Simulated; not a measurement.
Computed with an electronic-structure code on PBE0-D4/def2-TZVP structures; ΔE is electronic, products minus reactants. CCSD(T)/CBS is the MP2 limit (def2-TZVPP, def2-QZVPP) plus CCSD(T) − MP2 in def2-TZVPP, frozen cores. DFT in def2-TZVPP. def2 core potentials past Kr. For Ge, In outer-core shells are correlated without core-valence functions, which leaves a few kJ/mol of doubt a bond. Scalar relativity is left out up to krypton.

`C[C@H]1[O][Ge@@H]1[F]` + `[NH2][InH2]` → `C[NH][InH2]` + `[F][GeH]1[CH2][O]1`  (substitution at a C–C bond)

```json
{"level": "PBE-D4", "ΔE (kJ/mol)": "59.1", "difference from CCSD(T)/CBS": "-2.6"}
{"level": "ωB97X-V", "ΔE (kJ/mol)": "58.9", "difference from CCSD(T)/CBS": "-2.8"}
{"level": "PBE", "ΔE (kJ/mol)": "58.7", "difference from CCSD(T)/CBS": "-3.0"}
{"level": "PBE0", "ΔE (kJ/mol)": "59.8", "difference from CCSD(T)/CBS": "-1.9"}
{"level": "HF/def2-TZVPP", "ΔE (kJ/mol)": "57.1", "difference from CCSD(T)/CBS": "-4.6"}
{"level": "CCSD(T)/def2-TZVPP", "ΔE (kJ/mol)": "59.0", "difference from CCSD(T)/CBS": "-2.7"}
{"level": "MP2/def2-QZVPP", "ΔE (kJ/mol)": "63.8", "difference from CCSD(T)/CBS": "2.1"}
{"level": "SCS-MP2/def2-QZVPP", "ΔE (kJ/mol)": "60.4", "difference from CCSD(T)/CBS": "-1.3"}
{"level": "HF/CBS(def2)", "ΔE (kJ/mol)": "56.7", "difference from CCSD(T)/CBS": "-5.0"}
{"level": "CCSD/CBS(def2)", "ΔE (kJ/mol)": "61.3", "difference from CCSD(T)/CBS": "-0.4"}
{"level": "CCSD(T)/CBS", "ΔE (kJ/mol)": "61.7", "difference from CCSD(T)/CBS": "0"}
```

Largest T1 diagnostic among the species: 0.016.

CCSD(T)/CBS has its own doubt, a few kJ/mol and more with outer-core shells, so smaller differences from it don't rank the levels.

Wall times of runs on species here (6 to 10 atoms): PBE-D4/def2-TZVPP single point (4 runs), 1.6 to 2.8 s each; wB97X-V/def2-TZVPP single point (4 runs), 3.9 to 9 s each; PBE0-D4/def2-TZVP relaxation (4 runs), 8 to 37 s each; CCSD(T)/def2-TZVPP single point (4 runs), 10 s to 4.9 min each. They ran on 2 to 4 threads of Arm Neoverse V1 (where recorded). Some hosts were shared, so the times are rough. The program was a development build.
